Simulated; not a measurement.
Results of a calculation; reference values are marked as such.
All-electron atom: Fm VI in [Rn] 5f9.

Code: a radial shooting solver on a logarithmic mesh with Libxc functionals. Model: Dirac Kohn-Sham, exchange-only PBE, spin-unpolarised, spherical densities, finite nucleus; open shells fill j = l - 1/2 first; Fermi nuclear charge, rms radius 5.89 fm (estimated from 0.836 A^(1/3) + 0.57 fm).

Energy parts (eV):
| part | energy |
|---|---|
| total | -948852.55 |
| kinetic | 1221448.26 |
| electron-nucleus | -2498628.56 |
| Hartree | 343352.01 |
| exchange | -15024.26 |

Orbitals (lengths in bohr, moments of r in powers of bohr; <r^-3> diverges for s and p1/2):
| orbital | occ. | eigenvalue (eV) | <r> | <1/r> | <r^2> | <r^-3> |
|---|---|---|---|---|---|---|
| 1s1/2 | 2 | -142204.2 | 0.01201 | 143.4 | 0.0002052 | - |
| 2s1/2 | 2 | -27492.76 | 0.04948 | 37.02 | 0.002977 | - |
| 2p1/2 | 2 | -26632.81 | 0.03950 | 37.10 | 0.002004 | - |
| 2p3/2 | 4 | -20786.70 | 0.05089 | 25.12 | 0.003160 | 48060 |
| 3s1/2 | 2 | -7168.142 | 0.1294 | 13.32 | 0.01934 | - |
| 3p1/2 | 2 | -6765.158 | 0.1208 | 13.26 | 0.01719 | - |
| 3p3/2 | 4 | -5389.043 | 0.1412 | 10.07 | 0.02321 | 12370 |
| 3d3/2 | 4 | -4753.560 | 0.1211 | 9.977 | 0.01722 | 2221 |
| 3d5/2 | 6 | -4489.129 | 0.1270 | 9.396 | 0.01880 | 1620 |
| 4s1/2 | 2 | -1958.959 | 0.2792 | 5.717 | 0.08818 | - |
| 4p1/2 | 2 | -1770.682 | 0.2760 | 5.614 | 0.08689 | - |
| 4p3/2 | 4 | -1397.039 | 0.3147 | 4.524 | 0.1126 | 3419 |
| 4d3/2 | 4 | -1099.406 | 0.3084 | 4.352 | 0.1095 | 586.7 |
| 4d5/2 | 6 | -1033.062 | 0.3195 | 4.147 | 0.1173 | 415.0 |
| 4f5/2 | 6 | -640.9052 | 0.3022 | 3.909 | 0.1061 | 107.7 |
| 4f7/2 | 8 | -622.4725 | 0.3074 | 3.832 | 0.1097 | 99.55 |
| 5s1/2 | 2 | -500.1928 | 0.5670 | 2.599 | 0.3596 | - |
| 5p1/2 | 2 | -422.1324 | 0.5834 | 2.489 | 0.3824 | - |
| 5p3/2 | 4 | -324.9288 | 0.6638 | 2.073 | 0.4946 | 885.4 |
| 5d3/2 | 4 | -210.2125 | 0.7231 | 1.859 | 0.5932 | 131.1 |
| 5d5/2 | 6 | -195.6865 | 0.7499 | 1.778 | 0.6379 | 91.10 |
| 6s1/2 | 2 | -119.6991 | 1.211 | 1.119 | 1.634 | - |
| 6p1/2 | 2 | -94.9494 | 1.320 | 1.014 | 1.948 | - |
| 6p3/2 | 4 | -77.1568 | 1.530 | 0.8470 | 2.612 | 156.2 |
| 5f5/2 | 6 | -68.5220 | 0.9864 | 1.327 | 1.150 | 14.10 |
| 5f7/2 | 3 | -66.2114 | 1.009 | 1.295 | 1.205 | 12.76 |

The highest occupied level is 5f7/2 at -66.211 eV. The density falls to 0.001 e/bohr^3 at r = 3.07 bohr. For comparison, the ionisation energy in NIST's Atomic Spectra Database is 74 eV (theoretical). In exact Kohn-Sham theory the highest level is minus the ionisation energy, but local and semilocal functionals leave it too shallow, through self-interaction and a potential that decays too fast; potentials with the right tail come closer. Summed over all electrons, <r^2> = 41.62 bohr^2, which gives a Langevin (diamagnetic) susceptibility term of -33 x 10^-6 cm^3/mol.

Beside tabulated values, note that spin-unpolarised runs miss the spin-polarisation part of the exchange energy of open shells.

Cost: the calculation behind this needed 0.2 s on one thread (processor not recorded).
